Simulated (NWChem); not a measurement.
```
           SMILES          formula  geometry optimised at
-  --------------  ---------------  ---------------------
A       [BeH][Cl]            BeHCl    PBE-D3(BJ)/def2-SVP
B    [OH][Ge][Cl]  GeHOCl, singlet          PBE0/def2-SVP
C     C1C=C(B1F)F          C3H3BF2          PBE0/def2-SVP
D  [NH2][Sn][NH2]  SnN2H4, singlet          PBE0/def2-SVP
```

Question: Rank by dipole moment, lowest first, as NWChem gives it at N12/def2-SVP; def2 core potentials past Kr. Flexible species stand in one conformer each, which need not be the lowest.

Answer: A (0.38 D), D (0.88 D), C (1.71 D), B (3.09 D)
